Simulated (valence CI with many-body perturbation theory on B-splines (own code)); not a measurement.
**E1 transitions of Ts83+**

Computed by valence CI with perturbative core correlation (CI+MBPT): six valence electrons over a frozen Dirac-Fock core [Ar] 3d10, a basis of 9 s, 9 p, 8 d, 6 f, 3 g, 1 h functions for each j, with the one-electron correlation potential Σ1 (screened to all orders), the two-electron term Σ2, the three-electron term Σ3, Breit, model QED; selected single and double excitations, second order for the rest, scaled by the run's own slope (own B-spline code, finite nucleus).

No measured spectrum was set against this ion. As an estimate, large intervals hold to a few tenths of a per cent, small ones and those within an open d or f shell to about a per cent. Among the levels kept, up to 760 cm⁻¹ of a level comes from second order outside the variational space, and about a tenth of that is noise between levels of different J, which matters for small intervals. The start configuration was taken from a lighter ion of the sequence.

Lines 51 to 100 of 158 in falling wavelength, among levels below 98.734 Ry, chosen from the strongest by gf and those to the six lowest levels. Wavelengths and rates use the calculated energies. Electric multipoles are in the length gauge with retardation, E1 and E2 with the static RPA response of the core. Weak lines are less certain than strong ones. Lines between different terms over intervals too small for the method are left out, as are lines whose strength nearly cancels. The highest levels of a list are the least certain.

Levels are named by their leading jj configuration (3d3/2^4 stands for four electrons in 3d with j = 3/2), which in mixed levels can hold well under half, so a name can repeat and another be missing.

| λ vac (Å) | Upper | Lower | A (s⁻¹) | S (a.u.) |
| --- | --- | --- | --- | --- |
| 37.12 | (4s^2 4p1/2^2 4d3/2 4d5/2) J=4 | (4s^2 4p1/2^2 4p3/2 4d5/2) J=4 | 9.62e+10 | 2.19e-02 |
| 36.97 | (4s^2 4p1/2^2 4d3/2 4f5/2) J=1 | (4s^2 4p1/2^2 4p3/2 4f5/2) J=1 | 3.29e+10 | 2.46e-03 |
| 36.91 | (4s^2 4p1/2^2 4p3/2 4f5/2) J=2 | (4s^2 4p1/2^2 4p3/2 4d5/2) J=3 | 2.41e+10 | 2.99e-03 |
| 36.91 | (4s^2 4p1/2^2 4d3/2 4f5/2) J=4 | (4s^2 4p1/2^2 4d3/2 4d5/2) J=4 | 8.25e+10 | 1.84e-02 |
| 36.87 | (4s^2 4p1/2^2 4d3/2 4d5/2) J=1 | (4s^2 4p1/2^2 4p3/2 4d5/2) J=2 | 6.93e+10 | 5.15e-03 |
| 36.84 | (4s^2 4p1/2^2 4d3/2^2) J=0 | (4s^2 4p1/2^2 4p3/2 4d3/2) J=1 | 2.09e+11 | 5.16e-03 |
| 36.77 | (4s^2 4p1/2^2 4d3/2 4f5/2) J=2 | (4s^2 4p1/2^2 4d3/2 4d5/2) J=2 | 1.66e+10 | 2.04e-03 |
| 36.66 | (4s^2 4p1/2^2 4d3/2 4f5/2) J=4 | (4s^2 4p1/2^2 4d3/2 4d5/2) J=3 | 1.07e+10 | 2.33e-03 |
| 36.65 | (4s^2 4p1/2^2 4d3/2 4f5/2) J=1 | (4s^2 4p1/2^2 4p3/2 4f5/2) J=2 | 8.27e+10 | 6.03e-03 |
| 35.89 | (4s^2 4p1/2^2 4d3/2 4f5/2) J=2 | (4s^2 4p1/2^2 4d3/2 4d5/2) J=3 | 2.93e+10 | 3.34e-03 |
| 35.56 | (4s^2 4p1/2^2 4p3/2 4f5/2) J=3 | (4s^2 4p1/2^2 4p3/2 4d5/2) J=2 | 7.92e+07 | 1.23e-05 |
| 35.56 | (4s^2 4p1/2^2 4p3/2 4f5/2) J=4 | (4s^2 4p1/2^2 4p3/2 4d5/2) J=3 | 1.51e+09 | 3.01e-04 |
| 35.32 | (4s^2 4p1/2^2 4d3/2 4f5/2) J=3 | (4s^2 4p1/2^2 4d3/2 4d5/2) J=2 | 5.94e+08 | 9.04e-05 |
| 35.01 | (4s^2 4p1/2^2 4p3/2 4f5/2) J=2 | (4s^2 4p1/2^2 4p3/2 4d5/2) J=2 | 1.50e+10 | 1.59e-03 |
| 34.81 | (4s^2 4p1/2^2 4d3/2 4f5/2) J=1 | (4s^2 4p1/2^2 4d3/2 4d5/2) J=1 | 2.95e+10 | 1.84e-03 |
| 34.72 | (4s^2 4p1/2^2 4p3/2 4f5/2) J=1 | (4s^2 4p1/2^2 4p3/2 4d5/2) J=2 | 1.05e+10 | 6.51e-04 |
| 34.72 | (4s^2 4p1/2^2 4d3/2 4f5/2) J=3 | (4s^2 4p1/2^2 4d3/2 4d5/2) J=4 | 1.93e+09 | 2.79e-04 |
| 34.56 | (4s^2 4p1/2^2 4p3/2 4f5/2) J=3 | (4s^2 4p1/2^2 4p3/2 4d5/2) J=4 | 4.68e+07 | 6.68e-06 |
| 34.50 | (4s^2 4p1/2^2 4d3/2 4f5/2) J=3 | (4s^2 4p1/2^2 4d3/2 4d5/2) J=3 | 4.52e+09 | 6.42e-04 |
| 34.21 | (4s^2 4p1/2^2 4d3/2 4f5/2) J=1 | (4s^2 4p1/2^2 4d3/2 4d5/2) J=2 | 2.65e+08 | 1.57e-05 |
| 33.14 | (4s^2 4p1/2^2 4d3/2 4f7/2) J=4 | (4s^2 4p1/2^2 4p3/2 4f5/2) J=4 | 7.38e+09 | 1.19e-03 |
| 32.89 | (4s^2 4p1/2^2 4p3/2 4f5/2) J=4 | (4s^2 4p1/2^2 4p3/2 4d5/2) J=4 | 5.50e+08 | 8.68e-05 |
| 32.62 | (4s^2 4p1/2^2 4d3/2 4f7/2) J=3 | (4s^2 4p1/2^2 4p3/2 4f5/2) J=4 | 7.51e+09 | 9.01e-04 |
| 32.30 | (4s^2 4p1/2^2 4d3/2 4f7/2) J=5 | (4s^2 4p1/2^2 4p3/2 4f5/2) J=4 | 6.03e+10 | 1.10e-02 |
| 31.59 | (4s^2 4p1/2^2 4d3/2 4f7/2) J=4 | (4s^2 4p1/2^2 4p3/2 4f5/2) J=3 | 4.66e+10 | 6.52e-03 |
| 31.55 | (4s^2 4p1/2^2 4d3/2 4f7/2) J=3 | (4s^2 4p1/2^2 4p3/2 4f5/2) J=2 | 2.69e+10 | 2.92e-03 |
| 31.12 | (4s^2 4p1/2^2 4d3/2 4f7/2) J=3 | (4s^2 4p1/2^2 4p3/2 4f5/2) J=3 | 1.41e+10 | 1.46e-03 |
| 30.97 | (4s^2 4p1/2^2 4d3/2 4f7/2) J=2 | (4s^2 4p1/2^2 4p3/2 4f5/2) J=2 | 1.37e+10 | 1.01e-03 |
| 30.77 | (4s^2 4p1/2^2 4p3/2 4f7/2) J=3 | (4s^2 4p1/2^2 4p3/2 4d5/2) J=3 | 1.47e+11 | 1.48e-02 |
| 30.62 | (4s^2 4p1/2^2 4p3/2 4f7/2) J=4 | (4s^2 4p1/2^2 4p3/2 4d5/2) J=3 | 5.27e+11 | 6.72e-02 |
| 30.55 | (4s^2 4p1/2^2 4d3/2 4f7/2) J=2 | (4s^2 4p1/2^2 4p3/2 4f5/2) J=3 | 1.20e+09 | 8.43e-05 |
| 30.23 | (4s^2 4p1/2^2 4p3/2 4f7/2) J=2 | (4s^2 4p1/2^2 4p3/2 4d5/2) J=1 | 6.09e+11 | 4.15e-02 |
| 29.73 | (4s^2 4p1/2^2 4d3/2 4f7/2) J=3 | (4s^2 4p1/2^2 4d3/2 4d5/2) J=2 | 6.13e+11 | 5.56e-02 |
| 29.72 | (4s^2 4p1/2^2 4d3/2 4f7/2) J=4 | (4s^2 4p1/2^2 4d3/2 4d5/2) J=4 | 8.22e+10 | 9.58e-03 |
| 29.67 | (4s^2 4p1/2^2 4p3/2 4f7/2) J=2 | (4s^2 4p1/2^2 4p3/2 4d5/2) J=3 | 1.55e+09 | 9.98e-05 |
| 29.64 | (4s^2 4p1/2^2 4d3/2 4f7/2) J=2 | (4s^2 4p1/2^2 4d3/2 4d5/2) J=1 | 7.25e+11 | 4.66e-02 |
| 29.56 | (4s^2 4p1/2^2 4d3/2 4f7/2) J=4 | (4s^2 4p1/2^2 4d3/2 4d5/2) J=3 | 6.94e+11 | 7.97e-02 |
| 29.44 | (4s^2 4p1/2^2 4p3/2 4f7/2) J=3 | (4s^2 4p1/2^2 4p3/2 4d5/2) J=2 | 7.95e+11 | 7.00e-02 |
| 29.30 | (4s^2 4p1/2^2 4d3/2 4f7/2) J=3 | (4s^2 4p1/2^2 4d3/2 4d5/2) J=4 | 5.55e+09 | 4.82e-04 |
| 29.21 | (4s^2 4p1/2^2 4d3/2 4f7/2) J=2 | (4s^2 4p1/2^2 4d3/2 4d5/2) J=2 | 2.03e+11 | 1.25e-02 |
| 29.15 | (4s^2 4p1/2^2 4d3/2 4f7/2) J=3 | (4s^2 4p1/2^2 4d3/2 4d5/2) J=3 | 1.96e+11 | 1.68e-02 |
| 29.05 | (4s^2 4p1/2^2 4d3/2 4f7/2) J=5 | (4s^2 4p1/2^2 4d3/2 4d5/2) J=4 | 6.74e+11 | 8.97e-02 |
| 28.79 | (4s^2 4p1/2^2 4p3/2 4f7/2) J=5 | (4s^2 4p1/2^2 4p3/2 4d5/2) J=4 | 1.05e+12 | 1.36e-01 |
| 28.75 | (4s^2 4p1/2^2 4p3/2 4f7/2) J=3 | (4s^2 4p1/2^2 4p3/2 4d5/2) J=4 | 4.61e+09 | 3.79e-04 |
| 28.65 | (4s^2 4p1/2^2 4d3/2 4f7/2) J=2 | (4s^2 4p1/2^2 4d3/2 4d5/2) J=3 | 1.18e+10 | 6.86e-04 |
| 28.62 | (4s^2 4p1/2^2 4p3/2 4f7/2) J=4 | (4s^2 4p1/2^2 4p3/2 4d5/2) J=4 | 2.02e+11 | 2.10e-02 |
| 28.43 | (4s^2 4p1/2^2 4p3/2 4f7/2) J=2 | (4s^2 4p1/2^2 4p3/2 4d5/2) J=2 | 3.03e+11 | 1.72e-02 |
| 23.24 | (4s^2 4p1/2^2 4d5/2^2) J=2 | (4s^2 4p1/2^2 4p3/2 4d5/2) J=1 | 1.74e+12 | 5.39e-02 |
| 23.18 | (4s^2 4p1/2^2 4d3/2 4d5/2) J=3 | (4s^2 4p1/2^2 4p3/2 4d3/2) J=3 | 7.42e+11 | 3.19e-02 |
| 23.13 | (4s^2 4p1/2^2 4d5/2^2) J=4 | (4s^2 4p1/2^2 4p3/2 4d5/2) J=3 | 4.75e+12 | 2.61e-01 |

Time and hardware: the run behind this took 15 min of wall time on one thread of Intel Xeon at 2.3 GHz. The host was shared with other jobs, which can slow a run.
